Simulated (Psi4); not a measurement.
IK (SMILES [K][I]), singlet, at a GFN2-xTB geometry (such geometries of metal compounds can be far from the true shape) (core potentials on I).

Here is a job for Psi4.
```
memory 2 GB

molecule {
0 1
  K    -0.00000000   -0.00000000   -2.32381628
  I     0.00000000    0.00000000    0.83306621
}

set basis def2-svp

energy('pbe0')
print_variables()
```

Estimate the dipole moment that PBE0/def2-SVP run with Psi4 returns for this input.

11.47 D

Predict the total energy from PBE0/def2-SVP.

-897.4699 Eh

Give the nuclear repulsion energy at the level PBE0/def2-SVP.

79.6226 Eh
